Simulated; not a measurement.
He II, 1 electrons, occupied as 1s0.5 2s0.5 (fractional occupations, a model configuration).

All-electron calculation, non-relativistic Kohn-Sham, r2SCAN, spin-polarised, spherical densities, point nucleus; open shells are filled with parallel spins first; meta-GGA in the generalised Kohn-Sham scheme. Program: a radial shooting solver on a logarithmic mesh with Libxc functionals.

Energy parts (hartree):
total: -1.27875
kinetic: 1.27649
electron-nucleus: -2.52272
Hartree: 0.29338
exchange-correlation: -0.32590

Orbitals (lengths in bohr, moments of r in powers of bohr; <r^-3> diverges for s and p1/2):
| orbital | occ. | eigenvalue (hartree) | <r^2> | <r> | <r^-3> |
|---|---|---|---|---|---|
| 1s up | 0.5 | -1.85511 | 0.6880 | 0.7173 | - |
| 2s up | 0.5 | -0.33959 | 12.25 | 3.255 | - |

The highest occupied level is 2s up at -9.241 eV. Summed over all electrons, <r^2> = 6.470 bohr^2, which gives a Langevin (diamagnetic) susceptibility term of -5.12 x 10^-6 cm^3/mol. Virial ratio -V/T = 2.00177. The electron density at the nucleus is 1.523 e/bohr^3. Spin moment in Bohr magnetons: 1. The density falls to 0.001 e/bohr^3 at r = 3.47 bohr.

The calculation behind this needed 0.06 s on one thread (processor not recorded).
